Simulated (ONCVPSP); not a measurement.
What the settings do to the ONCV potential of Np

Base potential:

| Property | Result |
| --- | --- |
| Element | neptunium |
| Generator | ONCVPSP 4.0.1 |
| Type | optimised norm-conserving Vanderbilt (ONCV) |
| Functional | PBEsol |
| Relativity | fully relativistic |
| Frozen core | [Xe] 4f14 5d10 |
| Valence charge | 15 |
| Reference configuration | 5f4 6s2 6p6 6d1 7s1 (charge +1) |
| Partial waves | 6s+7s: rc 2.65 bohr, ncon 4, nbas 8, qcut 3.5 1/bohr, 2 projectors; 6p: rc 2.70 bohr, ncon 5, nbas 8, qcut 5.2 1/bohr, 2 projectors, debl 1.1 Ha; 6d: rc 3.20 bohr, ncon 4, nbas 8, qcut 4.6 1/bohr, 1 projector; 5f: rc 1.75 bohr, ncon 3, nbas 8, qcut 9.5 1/bohr, 1 projector |
| Local potential | polynomial inside 1.30 bohr (lpopt 4, dvloc0 -1 Ha) |
| Core correction | polynomial model core, fcfact 0.6 |

Open shells are filled in proportion to 2j + 1.

Cutoffs, loose and tight: the cutoffs (Ha) at which the residual kinetic energy of the hardest occupied pseudo-wave falls to 1 and 0.1 mHa per electron. They do not see the model core or the augmentation charge, which bear on the density cutoff. Test errors are all-electron minus pseudo excitation energies from the reference, over the configurations 5f4 6s2 6p6 6d1 7s2; 5f4 6s2 6p6 6d1 7s0; 5f4 6s2 6p6 6d0 7s0; 5f4 6s2 6p6 6d1.5 7s1.5. A dash means not determined; rows that change the core or the reference have their own tests.

A true bound ghost makes a file unfit for plane-wave use even where its test errors are small: the radial tests pick states by their node count and pass the ghost by.

| change | outcome | cutoff, loose | cutoff, tight | bound ghosts | GHOST(+) flags above zero | largest test error (meV) |
| --- | --- | --- | --- | --- | --- | --- |
| base | generated | 36 Ha | 40 Ha | s | p3/2, p1/2 | -4.7 |
| s: qcut 2.2; p: qcut 3.2; d: qcut 2.9; f: qcut 5.9 | generated | – | – | s | p3/2, p1/2, d3/2 | +9.8 |
| s: qcut 2.5; p: qcut 3.8; d: qcut 3.3; f: qcut 6.9 | generated | 67 Ha | 136 Ha | s | p3/2, p1/2 | -3.3 |
| s: qcut 2.9; p: qcut 4.3; d: qcut 3.8; f: qcut 7.9 | generated | 29 Ha | 66 Ha | s | p3/2, p1/2 | -3.0 |
| s: qcut 3.3; p: qcut 4.9; d: qcut 4.3; f: qcut 8.9 | generated | 33 Ha | 37 Ha | s | p3/2, p1/2 | -4.4 |
| s: qcut 3.6; p: qcut 5.4; d: qcut 4.7; f: qcut 9.8 | generated | 37 Ha | 41 Ha | s | p3/2, p1/2 | -4.6 |
| s: qcut 3.8; p: qcut 5.7; d: qcut 5.1; f: qcut 10.4 | generated | 39 Ha | 44 Ha | s | p3/2, p1/2 | -4.6 |
| s: qcut 4.4; p: qcut 6.5; d: qcut 5.7; f: qcut 11.9 | generated | 45 Ha | 51 Ha | s | p3/2, p1/2 | -4.2 |
| s: qcut 4.8; p: qcut 7.2; d: qcut 6.4; f: qcut 13.1 | failed: ERROR pspot: first pseudo wave function has node, program will stop | – | – | – | – | – |
| s: qcut 5.2; p: qcut 7.7; d: qcut 6.8; f: qcut 14.1 | failed: ERROR pspot: first pseudo wave function has node, program will stop | – | – | – | – | – |

Question: What comes out with this change to the base: s: qcut 4.2; p: qcut 6.2; d: qcut 5.5; f: qcut 11.3?

Answer: outcome: generated; cutoff, loose: 43 Ha; cutoff, tight: 49 Ha; bound ghosts: s; GHOST(+) flags above zero: p3/2; largest test error (meV): -4.4.

Cost: 11 timed runs behind this (2 unconverged or failed) lasted 0.81 to 10 s of wall time each (median 10 s), on one thread (processor not recorded).
